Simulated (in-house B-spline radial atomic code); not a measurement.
Values are calculated unless marked as measured or tabulated.
Extrapolating the RPA correlation energy in partial waves: Bk V (Bk4+)

All-electron RPA on r2SCAN orbitals from a B-spline radial code for spherical atoms, scalar-relativistic (spin-free one-electron X2C), finite nucleus, configuration [Rn] 5f7, highest spin. Without the two-electron picture change, the correlation of inner shells comes somewhat too large for so heavy an element. With empty states up to angular momentum L the sums are:

| L | E_c(L) (hartree) |
| --- | --- |
| 5 | -7.351932 |
| 6 | -7.877995 |
| 7 | -8.161889 |

For large l each further wave adds A/(l + 1/2)⁴, because the basis must build the cusp where two electrons meet.

Estimate the limit from L = 6 and L = 7.

Wave 7 adds -0.283894, against a sum of (l + 1/2)⁻⁴ of 3.16049e-04, so A = -898.26. The sum over l > 7 is ζ(4, 8.5) = 6.4602e-04, close to 1/(3 × 8³) = 6.5104e-04. The tail is -0.580296 and the limit -8.74218 hartree.

How good is the estimate?

A run to L = 11 sums to -8.51939 and extrapolates to -8.64802 hartree, 14.17 millihartree from the run before, so it has not settled and is itself too deep. The estimate differs from that by -94.16 millihartree, while the bare sum at L = 7 misses 486.1 millihartree (5.6 %).

Time and hardware: 7 timed runs behind this took 3.4 to 6.5 s of wall time each (median 4.9 s), on one thread (processor not recorded).
